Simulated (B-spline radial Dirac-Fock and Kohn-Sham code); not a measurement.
Internal conversion coefficients of Po at 25.7 keV

Z = 84 (polonium), transition energy 25.7 keV. Model: a Dirac-Hartree-Slater potential of the neutral atom with a Latter tail (no hole, which puts coefficients of high multipoles low close above an edge), finite nucleus with surface currents. Program: a radial finite-basis atomic code. The K shell is not open to conversion at this energy. Subshells that would emit electrons below 1 keV are left out.

| subshell | electron energy (keV) | E3 | M1 | M2 | M3 | M4 |
| --- | --- | --- | --- | --- | --- | --- |
| L1 | 8.76 | 2100 | 79.3 | 7140 | 181000 | 2.39e+06 |
| L2 | 9.46 | 163000 | 8.66 | 356 | 6580 | 85700 |
| L3 | 11.89 | 179000 | 0.730 | 4020 | 1.52e+06 | 1.01e+08 |
| M1 | 21.55 | 872 | 18.6 | 1960 | 82100 | 2.49e+06 |
| M2 | 21.85 | 57600 | 2.20 | 125 | 4420 | 131000 |
| M3 | 22.40 | 58300 | 0.184 | 1130 | 487000 | 4.73e+07 |
| M4 | 22.90 | 6980 | 0.0230 | 19.5 | 5700 | 587000 |
| M5 | 23.02 | 11300 | 0.0126 | 1.20 | 11500 | 1.10e+07 |
| N1 | 24.70 | 266 | 4.89 | 536 | 24600 | 856000 |
| N2 | 24.85 | 16000 | 0.571 | 34.5 | 1370 | 46400 |
| N3 | 25.00 | 15700 | 0.0468 | 295 | 131000 | 1.37e+07 |
| N4 | 25.20 | 1970 | 0.00615 | 5.54 | 1690 | 187000 |
| N5 | 25.23 | 3190 | 0.00331 | 0.330 | 3290 | 3.25e+06 |
| N6 | 25.52 | 4.76 | 0.000106 | 0.00754 | 8.33 | 5770 |
| N7 | 25.52 | 3.46 | 8.53e-05 | 0.00309 | 0.393 | 4750 |
| total |  | 524000 | 117 | 15800 | 2.50e+06 | 1.87e+08 |

Question: For a pure M4 transition, what fraction of decays emits a photon?

Answer: 1/(1 + α) = 5.35e-09 with the total α = 1.87e+08; the total includes the outer subshells that are not listed.

Values without a named source are computed, but for edge energies of neutral atoms, which are taken from tables.
